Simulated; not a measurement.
Anions: B3LYP-D4/6-31G single points on relaxed structures, gas phase. Levels of anions in sets without diffuse functions are rough. The structures are stationary points that may keep the symmetry of their start.

```
                     species  atoms    state            geometry  HOMO (eV)  LUMO (eV)  gap (eV)  point group (within 0.1 Å)
 bis(oxalato)borate (BC4O8⁻)     13  singlet  r2SCAN-D4/def2-SVP      -4.00       1.53      5.54                         D2d
  bistriflimide (C2S2NO4F6⁻)     15  singlet     PBE-D4/def2-SVP      -4.31       2.98      7.29                          C2
         tosylate (C7H7O3S⁻)     18  singlet     PBE-D4/def2-SVP      -2.04       2.93      4.96                          Cs
tetraphenylborate (C24H20B⁻)     45  singlet     PBE-D4/def2-SVP      -2.44       3.30      5.73                         D2d
```

Task: Estimate the rows for benzoate (C7H5O2⁻) (singlet, PBE-D4/def2-SVPD geometry); cyclic bis(sulfonyl)imide (C3S2NO4F6⁻) (singlet, r2SCAN-D4/def2-SVP geometry).

Result: 
```csv
species,atoms,state,geometry,HOMO (eV),LUMO (eV),gap (eV),point group (within 0.1 Å)
benzoate (C7H5O2⁻),14,singlet,PBE-D4/def2-SVPD,-0.74,3.60,4.34,C2v
cyclic bis(sulfonyl)imide (C3S2NO4F6⁻),16,singlet,r2SCAN-D4/def2-SVP,-4.35,2.77,7.12,Cs
```

The gap (eV) runs from 4.34 (benzoate) to 7.29 (bistriflimide).

Timing: 18 of the runs behind this (inputs of 13 to 45 atoms) took 1.8 to 68 s of wall time each (median 11 s), on 2 to 6 threads of various AMD EPYC, Arm Neoverse and Intel Xeon processors, plus one NVIDIA H100 GPU for 3 of the runs. The hosts and some GPUs were shared, so the times are rough. The program was a development build.
